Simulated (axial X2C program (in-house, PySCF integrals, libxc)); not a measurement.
# Which molecule has these constants?

All values come from calculations with an in-house relativistic program for diatomic molecules, spin-free (one-electron X2C) or two-component (2c: spin–orbit coupling with atomic mean-field Coulomb and Gaunt terms, which also bring small scalar terms), in Dyall basis sets with cores contracted in-house; open shells are unrestricted.

A two-component PBE0 calculation in a Dyall 3-zeta basis gave Re = 1.711 Å, ωe = 800.6 cm⁻¹, De = 3.70 eV, Ω = 2.

Problem. Which molecule is it?
A. CrCl⁺
B. CrAt⁺
C. CrF⁺
D. CrBr⁺
E. CrI⁺

Solution. C. The others have CrBr⁺ 2.261 Å and 330.3 cm⁻¹ (Ω = 1); CrAt⁺ 2.647 Å and 195.9 cm⁻¹ (Ω = 1); CrI⁺ 2.499 Å and 251.4 cm⁻¹ (Ω = 1); CrCl⁺ 2.111 Å and 494.9 cm⁻¹ (Ω = 2).

Each entry is the lowest single determinant of a limited PBE0 search at one distance. De goes to single-determinant-based atoms at the same level (for ions the charge split of lowest energy) and is withheld (n/a) where an atom does not fit its ground term or J level. Main or longest-lived isotopes. One determinant is a doubtful description, or other states lie close, for CrF⁺, CrBr⁺, CrAt⁺, CrI⁺, CrCl⁺; these need not be ground states, and all values refer to the states named. Some open-shell Ω = 0 determinants are out of reach, so the Ω given for CrF⁺, CrBr⁺, CrAt⁺, CrI⁺, CrCl⁺ need not be the lowest component. With several unpaired electrons the Ω given is that of one determinant, not necessarily of the lowest component. Some light 2c atoms are not at their ground J level, so De misses part of their lowering (0.04 eV or less). The functionals have no current term, which raises determinants with orbital currents.

Cost: 5 timed runs behind this (inputs of 2 atoms) needed 3.1 to 13 s of wall time each (median 6.5 s), on one thread of various AMD EPYC, Arm Neoverse and Intel Xeon processors. The hosts were shared, so the times are rough.
